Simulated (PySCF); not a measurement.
# Unknown compound

An unknown has the formula C$_{6}$H$_{10}$O$_{3}$Si. Its calculated NMR data are:

¹H NMR (300 MHz, computed): δ 5.06 (t, 2H), 3.73 (s, 3H), 2.24 (s, 3H), 1.80 (t, 2H).

¹³C{¹H} NMR (computed): δ 203.6 (C), 198.7 (C), 53.2 (CH3), 46.8 (C), 30.3 (CH3), 11.4 (CH2).

Computed data (PySCF): NMR shieldings at PBE0/pcSseg-1/GIAO, structure optimised with GFN2-xTB. Gas phase, averaged over atoms made equivalent by symmetry, fast rotation or ring inversion, a single conformation, relativity neglected.

Chemical shifts δ = σref − σ; ¹H and ¹³C against TMS, all at this level.

**Question.** Choose the structure that fits.
A. C[SiH](C)/C=C/C(=O)OC=O
B. C#C[C@@H]1C[C@H]1O[Si](C)(O)O
C. CC(=O)[C@@H]1C[C@]1([SiH3])OC=O
D. CO[SiH2]CC(=C=O)C(C)=O
E. CO[SiH](OC)c1ccco1

**Answer.** D. 

- The formula gives 3 degrees of unsaturation (no ring in the answer).
- 6 carbon signals for 6 carbons: no two carbons are equivalent.
- Carbon types of the structure: 3 × C, 1 × CH2, 2 × CH3, leaving 2 H on heteroatoms.
- δC 203.6: central carbon of a ketene.
- δC 198.7: ketone carbonyl carbon; the double bond to the heteroatom, with no lone-pair donor beside it, deshields it most.
- δC 11.4: allylic sp3 CH2 bonded to Si; an electropositive neighbour leaves it electron-rich and shielded.
- δH 2.24: hydrogen on a methyl carbon α to a carbonyl; α to C=O.
- δH 1.80: hydrogen on an allylic sp3 CH2 bonded to Si; allylic position.

The others: CO[SiH](OC)c1ccco1 would give 5 carbon signals, not 6; C[SiH](C)/C=C/C(=O)OC=O would give 5 carbon signals, not 6; CC(=O)[C@@H]1C[C@]1([SiH3])OC=O would give 6 signals for carbon-bound and other non-exchanging H, not 4; C#C[C@@H]1C[C@H]1O[Si](C)(O)O would give 6 signals for carbon-bound and other non-exchanging H, not 4.

Shifts are as computed. Against solution values, carbons near 30 ppm lie about +3 ppm off and those near 130 ppm about +5 ppm. Of 1309 compounds with measured shifts, 239 miss one by over three times the rms of a fit or turn the order of signals round; such compounds aren't used in these exercises. Multiplicities follow the n + 1 count of equivalent neighbours, as no J values were calculated; m marks all less simple cases, F and P coupling included.

Cost: 5 timed runs behind this (PBE0/pcSseg-1 NMR shielding; inputs of 20 atoms) took 54 s to 2 min of wall time each (median 1.7 min), on one thread of various Arm Neoverse and Intel Xeon processors. The hosts were shared with other jobs.
